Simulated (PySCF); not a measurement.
## $^{19}$F chemical shifts

Computed data (PySCF 2.14): GFN2-xTB geometry, shieldings: GIAO PBE0/pcSseg-1. A single conformation, rapidly exchanging positions averaged, non-relativistic, no solvent.

Shieldings were converted by a linear fit to measured shifts: $^{19}$F (scatter 6.0 ppm rms, 7.0 ppm with the 5 outliers that the fit left out vs CFCl3, solution or neat liquid, with a term for F on sp3 carbon). A few per cent of atoms miss by over 2 rms, more outside the fitted compound classes.

Give the $^{19}$F shifts of `C/N=C\C=C/F`, `F/C=C(\F)C(F)=C(F)F`, `CO[C@@H]1C/C(=C/C(F)F)[C@@H]1F`, `F[C@@H]1C=NCC1`, `C[C@@H](F)[C@H]1C=N1`.

Results:


```tsv
compound	environment	δ (ppm)
C/N=C\C=C/F	vinylic fluorine	-112.9
[F:1]/[CH:2]=[C:3](\[F:4])[C:5]([F:6])=[C:7]([F:8])[F:9]	F9: vinylic fluorine	-92.9
[F:1]/[CH:2]=[C:3](\[F:4])[C:5]([F:6])=[C:7]([F:8])[F:9]	F8: vinylic fluorine	-110.5
[F:1]/[CH:2]=[C:3](\[F:4])[C:5]([F:6])=[C:7]([F:8])[F:9]	F1: vinylic fluorine	-157.1
[F:1]/[CH:2]=[C:3](\[F:4])[C:5]([F:6])=[C:7]([F:8])[F:9]	F4: vinylic fluorine	-165.2
[F:1]/[CH:2]=[C:3](\[F:4])[C:5]([F:6])=[C:7]([F:8])[F:9]	F6: vinylic fluorine	-202.4
[CH3:1][O:2][C@@H:3]1[CH2:4]/[C:5](=[CH:6]/[CH:7]([F:8])[F:9])[C@@H:10]1[F:11]	F8: fluorine of a CF2 group	-102.8
[CH3:1][O:2][C@@H:3]1[CH2:4]/[C:5](=[CH:6]/[CH:7]([F:8])[F:9])[C@@H:10]1[F:11]	F9: fluorine of a CF2 group	-123.1
[CH3:1][O:2][C@@H:3]1[CH2:4]/[C:5](=[CH:6]/[CH:7]([F:8])[F:9])[C@@H:10]1[F:11]	F11: fluorine on an sp3 carbon	-198.2
F[C@@H]1C=NCC1	fluorine on an sp3 carbon	-180.1
C[C@@H](F)[C@H]1C=N1	fluorine on an sp3 carbon	-184.8
```

Time and hardware: 5 timed runs behind this (PBE0/pcSseg-1 NMR shielding; inputs of 10 to 20 atoms) took 15 to 45 s of wall time each (median 36 s), on one thread of Intel Xeon Platinum 8488C or Intel Xeon at 2.7 GHz (where recorded). Some hosts were shared with other jobs, which can slow a run.
